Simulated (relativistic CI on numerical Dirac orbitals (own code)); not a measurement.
## Inner-shell lines of Se²⁸⁺

Calculated at this level of theory: Dirac-Coulomb-Breit CI, orbitals from a KLI potential per configuration, model QED, unscaled Slater integrals (own radial code, finite nucleus).

Configuration list: 1s²2s²2p², 1s2s²2p³, 1s2s²2p²3p, 1s2s2p³3p, 1s²2s2p³, 1s2s2p⁴. Levels of other configurations are missing.

The table holds the strongest lines. The upper levels have an inner-shell vacancy. Auger decay, open to those above the ionisation limit, is not computed, and radiative decays to configurations outside the model are missing too. Absolute energies can be off by a few tenths of a per cent, so close lines can change order. LS names give the leading component, which can be well under half, for lower levels too. Brackets number the levels in order of energy.

```
  λ (Å)               Upper               Lower   A (s⁻¹)  gA (s⁻¹)
1.09143    1s2s2p⁴ ³D3 [32]  1s²2s2p³ ¹D°2 [14]  1.86e+14  1.30e+15
1.08973  1s2s²2p³ ³D°3 [19]   1s²2s²2p² ¹D2 [4]  3.47e+14  2.43e+15
1.08938    1s2s2p⁴ ¹D2 [39]  1s²2s2p³ ¹P°1 [15]  3.77e+14  1.88e+15
1.08887    1s2s2p⁴ ³P2 [35]  1s²2s2p³ ¹D°2 [14]  2.80e+14  1.40e+15
1.08785    1s2s2p⁴ ³D3 [32]  1s²2s2p³ ¹D°2 [12]  3.09e+14  2.16e+15
1.08771  1s2s²2p³ ¹D°2 [21]   1s²2s²2p² ¹D2 [4]  3.49e+14  1.75e+15
1.08766    1s2s2p⁴ ³D2 [31]  1s²2s2p³ ³P°1 [11]  3.87e+14  1.93e+15
1.08698    1s2s2p⁴ ³P2 [29]   1s²2s2p³ ³D°3 [9]  7.16e+14  3.58e+15
1.08692    1s2s2p⁴ ³P0 [33]  1s²2s2p³ ³P°1 [11]  1.26e+15  1.26e+15
1.08686    1s2s2p⁴ ⁵P3 [24]   1s²2s2p³ ⁵S°2 [6]  6.06e+14  4.24e+15
1.08658    1s2s2p⁴ ¹D2 [39]  1s²2s2p³ ¹D°2 [14]  4.27e+14  2.14e+15
1.08656    1s2s2p⁴ ³P2 [35]  1s²2s2p³ ³S°1 [13]  4.41e+14  2.21e+15
1.08606    1s2s2p⁴ ¹P1 [40]  1s²2s2p³ ¹P°1 [15]  6.70e+14  2.01e+15
  1.086    1s2s2p⁴ ³P1 [34]  1s²2s2p³ ³P°0 [10]  6.18e+14  1.85e+15
1.08571    1s2s2p⁴ ³P2 [29]   1s²2s2p³ ³D°2 [8]  1.06e+15  5.29e+15
1.08558  1s2s²2p³ ³D°2 [18]   1s²2s²2p² ³P1 [2]  4.93e+14  2.46e+15
1.08546  1s2s²2p³ ³D°3 [19]   1s²2s²2p² ³P2 [3]  3.74e+14  2.62e+15
1.08485    1s2s2p⁴ ³D3 [32]   1s²2s2p³ ³D°3 [9]  8.74e+14  6.12e+15
1.08484    1s2s2p⁴ ³D1 [30]   1s²2s2p³ ³D°1 [7]  1.64e+15  4.93e+15
1.08473  1s2s²2p³ ¹P°1 [26]   1s²2s²2p² ¹S0 [5]  6.61e+14  1.98e+15
1.08465    1s2s2p⁴ ³P1 [36]  1s²2s2p³ ¹D°2 [12]  1.14e+15  3.41e+15
1.08442    1s2s2p⁴ ⁵P2 [27]   1s²2s2p³ ⁵S°2 [6]  7.85e+14  3.93e+15
1.08429    1s2s2p⁴ ³P1 [38]  1s²2s2p³ ³S°1 [13]  7.88e+14  2.36e+15
1.08408    1s2s2p⁴ ³D2 [31]   1s²2s2p³ ³D°2 [8]  3.30e+14  1.65e+15
1.08403  1s2s²2p³ ³D°1 [17]   1s²2s²2p² ³P0 [1]  9.46e+14  2.84e+15
1.08377  1s2s²2p³ ³P°2 [25]   1s²2s²2p² ¹D2 [4]  1.05e+15  5.23e+15
1.08365    1s2s2p⁴ ⁵P1 [28]   1s²2s2p³ ⁵S°2 [6]  7.14e+14  2.14e+15
1.08363  1s2s²2p³ ³S°1 [20]   1s²2s²2p² ³P1 [2]  1.31e+15  3.92e+15
1.08345  1s2s²2p³ ¹D°2 [21]   1s²2s²2p² ³P2 [3]  1.24e+15  6.20e+15
1.08328    1s2s2p⁴ ¹P1 [40]  1s²2s2p³ ¹D°2 [14]  1.27e+15  3.80e+15
1.08303    1s2s2p⁴ ³P1 [38]  1s²2s2p³ ¹D°2 [12]  4.16e+14  1.25e+15
1.08288    1s2s2p⁴ ³P1 [34]   1s²2s2p³ ³D°2 [8]  8.82e+14  2.65e+15
1.08281  1s2s²2p³ ³P°1 [23]   1s²2s²2p² ³P2 [3]  8.01e+14  2.40e+15
1.08232    1s2s2p⁴ ³P2 [35]   1s²2s2p³ ³D°3 [9]  6.57e+14  3.29e+15
1.08219  1s2s²2p³ ¹P°1 [26]   1s²2s²2p² ¹D2 [4]  1.27e+15  3.80e+15
```

The calculation behind this needed 0.28 s (wall time) on one thread (processor not recorded).
